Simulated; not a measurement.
Reaction (formal hydrolysis of the Hf–N bond): `C[O][Hf]1234([NH2])([N](C)C)[C@H]5[C@@H]1[C@@H]2[C@@H]3[C@H]54` + H₂O → `C[O][Hf]1234([OH])([N](C)C)[C@H]5[C@@H]1[C@@H]2[C@@H]3[C@H]54` + NH₃

Computed with an electronic-structure code on PBE0-D4/def2-TZVP structures; ΔE is electronic, products minus reactants. CBS: MP2 limit from def2 TZ/QZ plus the TZ coupled-cluster correction, frozen cores. This one scheme is used for every species. Functionals use def2-TZVPP. Elements past krypton have def2 core potentials. For Hf outer-core shells are correlated without core-valence functions, which leaves a few kJ/mol of doubt a bond. Each species was taken in one conformer, which may not be the lowest.

`C[O][Hf]1234([NH2])([N](C)C)[C@H]5[C@@H]1[C@@H]2[C@@H]3[C@H]54`:

```xyz
28

C     1.283   -2.656    1.656
O     1.011   -1.515    0.924
Hf    0.224   -0.273   -0.330
N     1.290   -0.270   -2.091
N     0.770    1.522    0.500
C     0.657    2.755   -0.235
C     1.119    1.746    1.878
C    -2.169   -0.656    0.351
C    -2.175    0.479   -0.493
C    -1.839    0.052   -1.793
C    -1.636   -1.347   -1.756
C    -1.850   -1.784   -0.435
H     1.693   -2.395    2.639
H     2.017   -3.287    1.141
H     0.376   -3.254    1.818
H     1.009   -0.559   -3.014
H     2.275   -0.042   -2.111
H     1.595    3.331   -0.201
H    -0.137    3.409    0.164
H     0.436    2.563   -1.289
H     1.225    0.798    2.410
H     2.074    2.287    1.968
H     0.361    2.347    2.407
H    -2.374   -0.658    1.412
H    -2.384    1.494   -0.189
H    -1.741    0.684   -2.663
H    -1.356   -1.970   -2.592
H    -1.754   -2.799   -0.077
```

H₂O:

Z-matrix (Å, degrees):
```
O
H 1 0.960
H 1 0.960 2 105.1
```

`C[O][Hf]1234([OH])([N](C)C)[C@H]5[C@@H]1[C@@H]2[C@@H]3[C@H]54`:

Z-matrix (Å, degrees):
```
Hf
C 1 2.555
C 1 2.561 2 53.0
C 1 3.131 2 100.5 3 156.9
N 1 2.048 2 107.2 3 135.8
C 1 2.534 2 32.2 3 78.1
C 1 2.576 2 32.0 3 -36.6
O 1 1.927 2 91.8 3 -122.0
O 1 1.976 2 137.4 3 0.3
C 1 3.041 2 107.8 3 110.5
C 1 3.260 2 84.4 3 -117.7
C 1 2.528 2 53.4 3 40.6
H 2 1.081 1 117.6 3 159.7
H 3 1.080 1 116.6 2 -160.1
H 4 1.101 1 128.9 2 -175.8
H 4 1.092 1 79.6 2 79.9
H 4 1.102 1 119.0 2 -25.0
H 6 1.080 1 117.0 2 123.1
H 7 1.081 1 118.2 2 -122.2
H 9 0.956 1 129.7 2 -172.8
H 10 1.095 1 76.1 2 -97.2
H 10 1.101 1 129.9 2 162.2
H 10 1.102 1 119.8 2 5.3
H 11 1.098 1 99.7 2 15.8
H 11 1.096 1 118.7 2 -101.0
H 11 1.096 1 113.6 2 130.6
H 12 1.081 1 116.9 2 160.1
```

NH₃:

Z-matrix (Å, degrees):
```
N
H 1 1.013
H 1 1.013 2 107.1
H 1 1.013 2 107.1 3 -114.5
```

```tsv
level	ΔE (kcal/mol)
B2PLYP	-15.4
SCS-MP2/def2-TZVPP	-14.4
CCSD/def2-TZVPP	-14.4
HF/CBS(def2)	-16.4
```

What does CCSD(T)/CBS give? (Estimate.)

The program gave: -13.4 kcal/mol. The listed levels differ from it by -2.0, -1.0, -1.0, -3.0 kcal/mol.

Largest T1 diagnostic among the species: 0.014.

The D4 term adds +0.8 kcal/mol with B3LYP and +0.5 kcal/mol with PBE0; it sums over pairs of atoms, weighted by their polarisabilities, and B3LYP, whose exchange is more repulsive, gets the larger term. In def2-TZVPP, CCSD(T) changes the Hartree–Fock value by +2.6 kcal/mol (the triples alone add +0.3 kcal/mol) and MP2 changes it by +2.9 kcal/mol. Leaving LDA and LC-ωPBE aside and taking each functional with its dispersion term where it has one, the values, not all of them listed here, spread over 1.7 kcal/mol, from B97M-V to revPBE-D4. LDA lies +1.0 kcal/mol from PBE without D4.

B3LYP here is the variant with VWN-RPA as its local correlation; programs differ in this.

CCSD(T)/CBS has its own doubt, a few kJ/mol and more with outer-core shells, so smaller differences from it don't rank the levels.

Wall-clock times of runs on species here (3 to 28 atoms): PBE0-D4/def2-TZVPP single point (4 runs), 0.2 to 3.6 s each on 2 to 11 threads, plus one NVIDIA H100 GPU for 2 of the runs; revPBE-D4/def2-TZVPP single point (4 runs), 0.2 to 5.5 s each on 2 to 11 threads, plus one NVIDIA H100 GPU for 2 of the runs; B97M-V/def2-TZVPP single point (4 runs), 0.55 to 4.7 s each on 2 to 11 threads, plus one NVIDIA H100 GPU for 2 of the runs; LC-wPBE/def2-TZVPP single point (3 runs), 0.75 to 5.5 s each on 2 to 11 threads, plus one NVIDIA H100 GPU for 2 of the runs; PBE0-D4/def2-TZVP relaxation (4 runs), 0.8 to 68 s each on 2 to 11 threads, plus one NVIDIA H100 GPU for 2 of the runs; CCSD(T)/def2-TZVPP single point (4 runs), 0.3 s to 1.8 min each on 2 to 11 threads, plus one NVIDIA H100 GPU for 2 of the runs. The processor was AMD EPYC 7R13 (where recorded). Some hosts were shared, so the times are rough. The program was a development build.
